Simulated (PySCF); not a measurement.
How do the members of this family differ from one of them?

PySCF, CAM-B3LYP/def2-SVPD, density fitting, gas phase; each molecule at its own PBE0-D3(BJ)/def2-SVP geometry, one conformer. Singlet excitations by full TDDFT with frozen cores, triplets by Tamm–Dancoff TDDFT and ionisation energies by ΔSCF, from the lowest of the holes tried. 

Torsions of the conformers computed, which needn't be the lowest (atom-mapped SMILES):
- `[F:1][P:2]([F:3])[PH2:4]`: H–P4–P2–F1 174°, H–P4–P2–F1 81°
- `[CH3:1][Si:2]([CH3:3])([CH3:4])[P:5]([F:6])[F:7]`: C1–Si2–P5–F6 -70°

Reference: `FP(F)P`, with HOMO energy -8.68 eV, LUMO energy 0.22 eV, lowest singlet excitation 5.22 eV, lowest triplet excitation 4.23 eV, mean polarisability 55.1 au, dipole moment 2.09 D and vertical ionisation energy 9.69 eV.

Changes against it:

```tsv
molecule	change	Δ HOMO energy (eV)	Δ LUMO energy (eV)	Δ lowest singlet excitation (eV)	Δ lowest triplet excitation (eV)	Δ mean polarisability (au)	Δ dipole moment (D)	Δ vertical ionisation energy (eV)
FP(F)Br	PH2 replaced by Br	-1.33	-0.67	+0.93	+0.51	-6.7	-0.98	+1.48
F[P](F)[GeH3]	PH2 replaced by GeH3	0.00	-0.09	-0.35	-0.21	+5.7	-0.22	-0.03
C[Si](C)(C)P(F)F	PH2 replaced by SiMe3	+0.56	+0.16	-0.66	-0.49	+34.1	+0.89	-0.75
```

Rows whose labels were lost:

| row | Δ HOMO energy (eV) | Δ LUMO energy (eV) | Δ lowest singlet excitation (eV) | Δ lowest triplet excitation (eV) | Δ mean polarisability (au) | Δ dipole moment (D) | Δ vertical ionisation energy (eV) |
| --- | --- | --- | --- | --- | --- | --- | --- |
| P | -0.08 | -0.14 | -0.37 | -0.25 | +1.6 | -0.14 | +0.07 |
| Q | -2.36 | +0.28 | +2.87 | +1.69 | -29.1 | -0.72 | +2.84 |

Question: Which row belongs to which of `FP(F)F` (PH2 replaced by F) and `FP(F)[SiH3]` (PH2 replaced by SiH3)?

Answer: P = `FP(F)[SiH3]` and Q = `FP(F)F`. P and Q are told apart most clearly by the lowest singlet excitation (-0.37 against +2.87 eV); P comes close to the labelled row of `F[P](F)[GeH3]` in every column.

Question: Which row has the smallest HOMO–LUMO gap and which the largest, and does the HOMO or the LUMO shift more there?

Answer: Smallest, counted from the reference: `C[Si](C)(C)P(F)F`, -0.40 eV (HOMO +0.56, LUMO +0.16), the larger shift being that of the HOMO. Largest: Q, +2.64 eV (HOMO -2.36, LUMO +0.28), the larger shift being that of the HOMO.

Run times: 6 timed runs behind this (TDDFT CAM-B3LYP/def2-SVPD; inputs of 4 to 16 atoms) took 6.2 s to 2 min of wall time each (median 20 s), on one thread of various AMD EPYC and Arm Neoverse processors. The hosts were shared, so the times are rough.
